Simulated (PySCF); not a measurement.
Record of a relaxation.

Species: C2H6Cl2Si2.
Atom-mapped SMILES: `[Cl:1]/[CH:2]=[CH:3]/[SiH2:4][SiH2:5][Cl:6]` (hydrogens: H7 on C2; H8 on C3; H9, H10 on Si4; H11, H12 on Si5)

Method: PBE0-D3(BJ)/def2-SVP geometry optimisation, gas phase (PySCF 2.14.0); density fitting, grid level 1; the optimiser is geomeTRIC in internal coordinates, started from a GFN2-xTB structure with every atom displaced at random (about 0.01 Å). The frame can shift and turn from step to step; on so coarse a grid that alone can change the energy by a few meV, and forces under 0.02 eV/Å are noise.

Step 0: E = -42941.2575 eV, largest atomic force 1.222 eV/Å
```
atom  x, y, z in Å  |  force x, y, z in eV/Å
Cl1     3.493    1.189    0.165   -0.465  -0.069  -0.011
C2      1.823    0.687    0.095    0.976   0.029  -0.041
C3      1.436   -0.518   -0.294    0.835  -0.284  -0.134
Si4    -0.304   -1.093   -0.356   -0.212  -0.210   0.190
Si5    -1.783    0.577    0.319    0.456   0.196   0.487
Cl6    -3.688   -0.100    0.278   -1.065  -0.592  -0.083
H7      1.146    1.459    0.404   -0.425   0.710   0.272
H8      2.235   -1.218   -0.582   -0.138  -0.008  -0.002
H9     -0.407   -2.305    0.495   -0.186  -0.117   0.231
H10    -0.577   -1.544   -1.724   -0.285  -0.077  -0.542
H11    -1.774    1.773   -0.514    0.245   0.499  -0.543
H12    -1.560    1.063    1.706    0.266  -0.074   0.175
```

Step 1: E = -42941.3780 eV, largest atomic force 0.521 eV/Å
```
atom  x, y, z in Å  |  force x, y, z in eV/Å
Cl1     0.216    0.619    1.173    0.323   0.077   0.054
C2     -1.366   -0.009    1.357   -0.357   0.154  -0.025
C3     -1.725   -1.248    1.018   -0.094  -0.101  -0.021
Si4    -3.494   -1.863    1.074   -0.063  -0.031  -0.031
Si5    -4.938   -0.184    1.861   -0.195  -0.277  -0.133
Cl6    -6.890   -0.967    1.823    0.466   0.231   0.032
H7     -2.058    0.749    1.750    0.058  -0.134  -0.032
H8     -0.948   -1.915    0.626    0.027  -0.011  -0.018
H9     -3.629   -3.062    1.959    0.024   0.011   0.002
H10    -3.912   -2.279   -0.308    0.004   0.050   0.103
H11    -4.865    1.026    0.987   -0.100   0.003   0.041
H12    -4.578    0.204    3.256   -0.093   0.028   0.028
```

Step 2: E = -42941.3956 eV, largest atomic force 0.200 eV/Å
```
atom  x, y, z in Å  |  force x, y, z in eV/Å
Cl1     0.230    0.606    1.273    0.011  -0.008  -0.049
C2     -1.379   -0.009    1.331   -0.041  -0.054   0.151
C3     -1.727   -1.252    0.985    0.019   0.040  -0.090
Si4    -3.494   -1.865    1.065   -0.011  -0.008  -0.045
Si5    -4.921   -0.180    1.855   -0.144  -0.103  -0.018
Cl6    -6.859   -0.957    1.860    0.185   0.076  -0.003
H7     -2.083    0.734    1.721    0.014   0.017  -0.030
H8     -0.945   -1.919    0.602    0.012  -0.001   0.051
H9     -3.611   -3.056    1.963    0.018   0.011   0.011
H10    -3.935   -2.287   -0.301   -0.036   0.007   0.011
H11    -4.894    1.027    0.978   -0.015   0.009   0.004
H12    -4.569    0.230    3.246   -0.012   0.014   0.008
```

Step 3: E = -42941.3980 eV, largest atomic force 0.151 eV/Å
```
atom  x, y, z in Å  |  force x, y, z in eV/Å
Cl1     0.253    0.566    1.263   -0.028   0.061   0.023
C2     -1.372   -0.009    1.344    0.092  -0.118  -0.022
C3     -1.730   -1.245    0.985   -0.058   0.013  -0.024
Si4    -3.497   -1.860    1.059    0.018   0.013   0.005
Si5    -4.926   -0.182    1.850   -0.056  -0.007   0.019
Cl6    -6.851   -0.965    1.861    0.011  -0.003  -0.008
H7     -2.062    0.749    1.727    0.005   0.022   0.001
H8     -0.946   -1.915    0.612    0.001   0.004   0.021
H9     -3.605   -3.049    1.960    0.002   0.002   0.008
H10    -3.948   -2.281   -0.302   -0.019   0.001  -0.013
H11    -4.919    1.027    0.976    0.017   0.009  -0.006
H12    -4.584    0.236    3.242    0.016   0.006  -0.004
```

Step 4: E = -42941.3979 eV, largest atomic force 0.096 eV/Å
```
atom  x, y, z in Å  |  force x, y, z in eV/Å
Cl1     0.248    0.590    1.276   -0.036  -0.088   0.009
C2     -1.363   -0.024    1.350   -0.050   0.073  -0.035
C3     -1.730   -1.254    0.981    0.092  -0.010  -0.004
Si4    -3.500   -1.859    1.054    0.027   0.013   0.025
Si5    -4.923   -0.177    1.847    0.014   0.045   0.024
Cl6    -6.845   -0.958    1.863   -0.064  -0.035  -0.007
H7     -2.061    0.731    1.726   -0.016   0.015   0.023
H8     -0.946   -1.930    0.615    0.001  -0.012  -0.013
H9     -3.608   -3.045    1.959   -0.006  -0.004   0.001
H10    -3.964   -2.279   -0.304    0.002   0.001  -0.010
H11    -4.917    1.032    0.972    0.020   0.002  -0.005
H12    -4.578    0.245    3.238    0.016   0.000  -0.009
```

Step 5: E = -42941.3994 eV, largest atomic force under 0.02 eV/Å
```
atom  x, y, z in Å  |  force x, y, z in eV/Å
Cl1     0.245    0.578    1.285    0.003  -0.007   0.002
C2     -1.371   -0.022    1.346    0.011   0.012   0.004
C3     -1.728   -1.255    0.978   -0.012  -0.003  -0.007
Si4    -3.499   -1.858    1.055    0.007  -0.009  -0.005
Si5    -4.922   -0.175    1.848   -0.002   0.007   0.004
Cl6    -6.846   -0.956    1.862   -0.005  -0.003  -0.003
H7     -2.069    0.733    1.724    0.000  -0.003   0.000
H8     -0.944   -1.929    0.612    0.000   0.004   0.007
H9     -3.609   -3.044    1.961   -0.003  -0.001   0.000
H10    -3.962   -2.279   -0.303   -0.005   0.001   0.002
H11    -4.910    1.033    0.970    0.004   0.001   0.001
H12    -4.572    0.246    3.237    0.001   0.002  -0.003
```

Step 6: E = -42941.3995 eV, largest atomic force under 0.02 eV/Å
```
atom  x, y, z in Å  |  force x, y, z in eV/Å
Cl1     0.258    0.560    1.287    0.001   0.002  -0.001
C2     -1.364   -0.022    1.346   -0.006  -0.004   0.013
C3     -1.731   -1.252    0.979    0.001  -0.005  -0.009
Si4    -3.501   -1.856    1.055    0.001   0.011   0.000
Si5    -4.927   -0.173    1.847    0.004   0.001  -0.001
Cl6    -6.850   -0.959    1.859   -0.002   0.001  -0.002
H7     -2.055    0.739    1.724   -0.001  -0.003  -0.003
H8     -0.948   -1.929    0.615    0.002  -0.009   0.003
H9     -3.612   -3.041    1.961    0.001   0.001  -0.001
H10    -3.965   -2.276   -0.303   -0.001   0.001   0.001
H11    -4.914    1.034    0.969    0.001   0.001   0.000
H12    -4.578    0.248    3.236   -0.002   0.002   0.000
```

**Question.** Summarise the path.

**Answer.** The energy falls by 0.1420 eV from step 0 to step 6; nine tenths of that is first reached at step 2. It never rises by more than 0.2 meV. The largest force goes from 1.222 to under 0.02 eV/Å. Among the bonds Si5–Cl6 changes most, from 2.022 to 2.077 Å; the atoms move by 0.071 Å rms after alignment.

What follows is the cost of the whole optimisation. The run took 69 s of wall time on an Arm Neoverse V1 with one thread, on a shared host, and the process peaked at 0.54 GiB of memory.
